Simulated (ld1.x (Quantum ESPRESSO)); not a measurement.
## Building the PAW potential for Sr (PBEsol, scalar-relativistic).

strontium (Sr), PAW, made with ld1.x (Quantum ESPRESSO) 7.5 (PBEsol, scalar-relativistic). Core [Ar] 3d10, reference 4s2 4p6 4d0 5s1.5 5p0 (charge +0.5). Waves: 4s (bound): rcut 1.75, rcutus 1.95 bohr; 5s (bound): rcut 1.75, rcutus 1.95 bohr; 4p (bound): rcut 2.05, rcutus 2.40 bohr; 5p (bound, empty): rcut 2.05, rcutus 2.40 bohr; 4d (bound, empty): rcut 1.90, rcutus 2.65 bohr; 4d channel at 0.05 Ry: rcut 1.90, rcutus 2.65 bohr. Local part: all-electron potential smoothed inside 2.00 bohr (lloc = -2). Core correction: a·sin(br)/r model core inside 1.80 bohr. Augmentation charge: PSQ, inside the norm-conserving radii.

All-electron outer shells of the reference configuration (PBEsol, scalar-relativistic, ld1.x):

```
shell  level (eV)  outermost node (bohr)  outermost maximum (bohr)
   3d     -131.06                      –                      0.38
   4s      -43.89                   0.59                      1.19
   4p      -25.81                   0.61                      1.33
   5s       -5.87                   1.64                      3.58
   4d       -3.90                   0.65                      2.06
   5p       -3.26                   1.94                      4.54
```

(1) Estimate the cutoffs (Ry, on a coarse ladder) from which the occupation-weighted sum of valence levels, in a spherical-Bessel basis at the reference potential, stays within 10 and 1 mRy of its value at 400 Ry.

(2) What does a ghost test show?

(3) Is the overlap operator S = 1 + Σ q|β⟩⟨β| positive definite (Bessel basis up to 400 Ry)?

(4) Tests: 4s2 4p6 4d0 5s2 5p0; 4s2 4p6 4d0 5s1 5p0; 4s2 4p6 4d0 5s0 5p0; 4s2 4p6 4d1 5s1 5p0; 4s2 4p6 4d0.5 5s1.5 5p0; 4s2 4p6 4d0 5s0 5p2; 4s2 4p6 4d1 5s0 5p0. Which has the largest error in its energy relative to the reference configuration, and how large is it?

Results:

(1) 15 Ry and 25 Ry.

(2) No extra level below or beside the all-electron valence levels (s, p, d, f tested).

(3) Yes: its lowest eigenvalue is 0.14 (p channel).

(4) 4s2 4p6 4d1 5s0 5p0, with -2.0 meV (all-electron minus pseudo) on +5.28 eV.

Timing: the calculation behind this took 4.6 s of wall time on one thread (processor not recorded).
